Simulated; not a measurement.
Reaction (redistribution): `N[SiH](N)O` + `FCN[SiH2][SiH3]` → `N[Si](N)(O)F` + `CN[SiH2][SiH3]`

Program: an electronic-structure code. Geometries: PBE0-D4/def2-TZVP. ΔE: electronic, gas phase. CCSD(T)/CBS is the MP2 limit (def2-TZVPP, def2-QZVPP) plus CCSD(T) − MP2 in def2-TZVPP, frozen cores. DFT in def2-TZVPP. B3LYP here is the variant with VWN-RPA as its local correlation; programs differ in this. Each species was taken in one conformer, which may not be the lowest.

```json
{"level": "PBE-D4", "ΔE (kJ/mol)": "-192.2", "difference from CCSD(T)/CBS": "20.5"}
{"level": "PBE0-D4", "ΔE (kJ/mol)": "-202.0", "difference from CCSD(T)/CBS": "10.7"}
{"level": "B3LYP-D4", "ΔE (kJ/mol)": "-203.9", "difference from CCSD(T)/CBS": "8.8"}
{"level": "PBE", "ΔE (kJ/mol)": "-191.3", "difference from CCSD(T)/CBS": "21.4"}
{"level": "r2SCAN", "ΔE (kJ/mol)": "-206.5", "difference from CCSD(T)/CBS": "6.2"}
{"level": "CCSD(T)/def2-TZVPP", "ΔE (kJ/mol)": "-208.0", "difference from CCSD(T)/CBS": "4.7"}
{"level": "HF/def2-QZVPP", "ΔE (kJ/mol)": "-217.2", "difference from CCSD(T)/CBS": "-4.5"}
{"level": "MP2/def2-QZVPP", "ΔE (kJ/mol)": "-218.3", "difference from CCSD(T)/CBS": "-5.6"}
{"level": "MP2/CBS(def2)", "ΔE (kJ/mol)": "-219.5", "difference from CCSD(T)/CBS": "-6.8"}
{"level": "CCSD/CBS(def2)", "ΔE (kJ/mol)": "-215.7", "difference from CCSD(T)/CBS": "-3.0"}
{"level": "CCSD(T)/CBS", "ΔE (kJ/mol)": "-212.7", "difference from CCSD(T)/CBS": "0"}
```

Largest T1 diagnostic among the species: 0.012.

From PBE to PBE0 (25 % exact exchange), in def2-TZVPP and without D4, ΔE moves by −10.0 kJ/mol.

CCSD(T)/CBS has its own doubt, a few kJ/mol and more with outer-core shells, so smaller differences from it don't rank the levels.

Wall times of runs on species here (10 to 13 atoms): PBE-D4/def2-TZVPP single point (4 runs), 1.5 to 3.7 s each; B3LYP-D4/def2-TZVPP single point (4 runs), 2.7 to 7.5 s each; PBE0-D4/def2-TZVP relaxation (4 runs), 17 to 89 s each; CCSD(T)/def2-TZVPP single point (4 runs), 36 s to 5.8 min each. They ran on 2 to 4 threads of Arm Neoverse V1 (where recorded). Some hosts were shared, so the times are rough. The program was a development build.
